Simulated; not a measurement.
Reactions of CH8N2Si (`NC[SiH2]N`).

Computed with an electronic-structure code on PBE0-D4/def2-TZVP structures; ΔE is electronic, products minus reactants. CBS: MP2 limit from def2 TZ/QZ plus the TZ coupled-cluster correction, frozen cores. This one scheme is used for every species. def2 core potentials past Kr. For Br, In, Sb outer-core shells are correlated without core-valence functions, which leaves a few kJ/mol of doubt a bond. Scalar relativity is left out up to krypton. One conformer a species, not always the lowest.

**Question.** Order these by ΔE at CCSD(T)/CBS, lowest first. (Best estimate.)
A. `NC[SiH2]N` + `[SiH3][O][SbH2]` → `N[SiH2][SbH2]` + `NCO[SiH3]`
B. `NC[SiH2]N` + `CF` → `N[SiH2]CCF` + NH₃
C. `NC[SiH2]N` + `N[SiH](N)F` → `N[SiH2]N[SiH](N)F` + CH₃NH₂
D. `NC[SiH2]N` + `[Br][InH][Br]` → `NC[SiH3]` + `[NH2][In]([Br])[Br]`
E. `NC[SiH2]N` + CH₃NH₂ → `CN[SiH2]CN` + NH₃
F. `NC[SiH2]N` + `CC(C)CN` → `NC[SiH](N)N` + `CC(C)C`
G. `NC[SiH2]N` + `CBOC(C)=O` → `CC(=O)[SiH2]N` + `CBOCN`
H. `NC[SiH2]N` + `[SiH3]S` → `NC[SiH2]S[SiH3]` + NH₃

**Answer.** F (-135.6 kJ/mol), C (-81.5 kJ/mol), B (-61.5 kJ/mol), H (-20.7 kJ/mol), E (-1.0 kJ/mol), A (+23.4 kJ/mol), D (+39.1 kJ/mol), G (+69.1 kJ/mol).

Largest T1 diagnostic: 0.014, for `CBOC(C)=O`.

Wall times of runs on species here: PBE0-D4/def2-TZVP vibrational analysis (15 runs), 7.5 s to 7.3 min each. They ran on 2 to 4 threads of various AMD EPYC, Arm Neoverse and Intel Xeon processors (where recorded). Some shared hosts; development build.
